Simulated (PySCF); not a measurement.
Results of a calculation; reference values are marked as such.
# SiGeBH6

The system: SiGeBH6, a small molecule (built as: Ge site whose three back bonds go to H, H, BHSiH3); neutral, doublet. The structure, one conformer, was relaxed in the gas phase by PBE0-D3(BJ)/def2-SVP. No frequency run checks that it is a minimum.

SMILES: [SiH3][BH][GeH2]

Coordinates in Å:
```
Ge1    -1.314   -0.804   -1.141
B2      0.330    0.205   -0.732
Si3     0.919    0.531    1.156
H4     -2.243   -1.413   -0.076
H5     -1.867   -1.099   -2.547
H6      0.956    0.631   -1.674
H7      0.108   -0.221    2.168
H8      2.357    0.153    1.353
H9      0.799    1.992    1.485
```

EPR values by unrestricted B3LYP, IGLO-III on B Si, def2-TZVP-core on Ge, pcH-1 on H (-core: s and p functions uncontracted, three tight s functions added).

Task: Predict g and the largest hyperfine couplings. Where does the spin sit?

Result: g = 2.0024, 2.0046, 2.0176. The spin sits on Ge1 (71 %, bonded to 1 B + 2 H), B2 (35 %, bonded to 1 Ge + 1 Si + 1 H) by Mulliken populations.
| atom | isotope | isotropic (MHz) | dipolar, principal values (MHz) |
| --- | --- | --- | --- |
| Ge1 | 73Ge | -13.2 | -54.5, 26.5, 28.0 |
| B2 | 11B | 8.0 | -14.7, -14.2, 29.0 |
| H4 | 1H | -28.4 | -7.9, 1.6, 6.3 |
| H5 | 1H | -27.3 | -7.8, 1.5, 6.3 |
| H9 | 1H | 30.9 | -1.5, -0.9, 2.4 |
| H6 | 1H | -17.2 | -8.2, -0.2, 8.4 |

Task: How do the isotropic couplings move with BHandHLYP?

Result: Ge1 -13.2 to -26.3 MHz, B2 8.0 to -0.5 MHz, H4 -28.4 to -32.3 MHz, H5 -27.3 to -31.1 MHz.

Hyperfine couplings lack scalar relativity, which matters from Cu on.

Cost: two timed runs behind this (inputs of 9 atoms) took 2.2 min of wall time each, on one thread of Arm Neoverse N1. The hosts were shared, so the times are rough.
